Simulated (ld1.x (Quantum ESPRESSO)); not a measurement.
**Building the TM potential for Ta (PBE, scalar-relativistic).**

- Element: Ta (Z = 73)
- Generator: ld1.x (Quantum ESPRESSO) 7.5
- Type: norm-conserving Troullier–Martins (Kleinman–Bylander form)
- Functional: PBE
- Relativity: scalar-relativistic
- Frozen core: [Xe] 4f14
- Valence charge: 5
- Reference configuration: 5d3 6s2 6p0
- Partial waves: 6s (bound): rc 2.95 bohr; 6p (bound, empty): rc 3.85 bohr; 5d (bound): rc 1.55 bohr
- Local potential: all-electron potential smoothed inside 1.25 bohr (lloc = -2)
- Core correction: a·sin(br)/r model core, default radius (core density twice the valence density)

Estimate the cutoffs (Ry, on a coarse ladder) from which the occupation-weighted sum of valence levels, in a spherical-Bessel basis at the reference potential, stays within 10 and 1 mRy of its value at 400 Ry.

25 Ry and 35 Ry.

What does a ghost test show?

Ghost states, extra bound levels that the all-electron valence spectrum of the same l lacks: s at -94.4 eV, p at -38.0 eV. A true bound ghost makes a file unfit for plane-wave use.

Which valence shell sets the plane-wave cutoff?

5d: its level needs 30 Ry to come within 1 mRy, against 12 Ry for 6s.

Tests: 5d3 6s1 6p0; 5d3 6s0 6p0; 5d2 6s0 6p0; 5d4 6s1 6p0; 5d2 6s2 6p0; 5d1 6s0 6p0; 5d3 6s0 6p1. Which has the largest error in its energy relative to the reference configuration, and how large is it?

5d1 6s0 6p0, with -733 meV (all-electron minus pseudo) on +82.09 eV.

Timing: the run behind this took 2.4 s of wall time on one thread (processor not recorded).
